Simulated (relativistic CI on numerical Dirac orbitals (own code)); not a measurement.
Calculated at this level of theory: Dirac-Coulomb-Breit CI, KLI orbitals optimised for each configuration, a model potential for QED, unscaled Slater integrals (own radial code, finite nucleus).

The strongest absorption lines from the ground level of an ion, among the configurations computed and to levels below about 9540 eV (vacuum wavelength in nm, gf): 0.14661 (1.6), 0.19625 (0.71), 0.28406 (3.4), 0.28446 (1.2), 0.28619 (2.4), 0.29334 (0.31), 0.29637 (0.28), 1.1223 (0.51).

Question: Which ion is it?
A. Ts CIII
B. Ts CI
C. Ts CV
D. Md LXXXVII

Answer: A. Ts CIII has 15 electrons and the ground level 3s²3p³ ²P°3/2; the strongest line goes to 3s²3p²3d ²D3/2. The pattern of lines fixes the number of electrons, and along that sequence the line energies rise steadily with the charge (about as its square where n changes within one kind of shell, about linearly where n is kept but much faster in heavy ions where fine structure, which grows about as Z⁴, sets the gap, and irregularly where shells cross), which fixes Z. Configurations outside the model, such as inner-shell arrays, can give stronger lines. At this charge energies of transitions that change n are usually good to better than 1 %, and those within a shell (Δn = 0) to a few per cent.

LS names give the leading component of a level, which can be under half, so a name can repeat, a term be missing and a line seem to break the LS rules.

The calculation behind this took 0.55 s (wall time) on one thread (processor not recorded).
